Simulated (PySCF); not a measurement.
A GIAO shielding run with PySCF 2.14 (density fitting, non-relativistic, gas phase) on `[SiH3][O][GeH2][N]1CCCC1`, C4H13GeNOSi:

```
$ OMP_NUM_THREADS=1 python probes_run.py task.json out

{"job": {"kind": "nmr", "xc": "PBE0", "basis": "pcSseg-1"}, "charge": 0, "multiplicity": 1}
Si     3.528452     1.036582     0.280427
O      3.300560    -0.241457    -0.747756
Ge     1.793863    -1.052420    -1.282309
N      0.347783    -0.428584    -0.390634
C     -0.085352    -0.849396     0.924615
C     -1.597817    -0.580942     0.909366
C     -1.784714     0.529170    -0.148191
C     -0.370954     0.790893    -0.694755
H      2.853029     2.276138    -0.223191
H      2.986171     0.748634     1.647593
H      4.992622     1.299192     0.389965
H      1.623229    -0.714307    -2.769054
H      1.973554    -2.538557    -0.951261
H      0.167381    -1.904647     1.113296
H      0.397110    -0.249735     1.724840
H     -2.139660    -1.489722     0.609464
H     -1.969752    -0.291088     1.902944
H     -2.447411     0.183315    -0.954709
H     -2.231035     1.443177     0.269917
H     -0.355442     1.005781    -1.774962
H      0.075512     1.668152    -0.181351
```

Hardware: 1 thread of an Arm Neoverse N1, shared host. The job also computes population analyses, field gradients, ring-centre shieldings.

(1) How large is the calculation?

(2) How long does it take, and how much memory does it need?

(3) And these other runs on the same molecule and hardware: GIAO shielding at PBE/pcSseg-1?

Results:

(1) 98 electrons, 232 basis functions and 1296 auxiliary functions.

(2) 2 min of wall time, with 12 SCF cycles and 4 response iterations; peak memory 1.1 GiB. Times on a shared host scatter by some tens of per cent.

(3) PBE/pcSseg-1: 232 functions, 110 s.
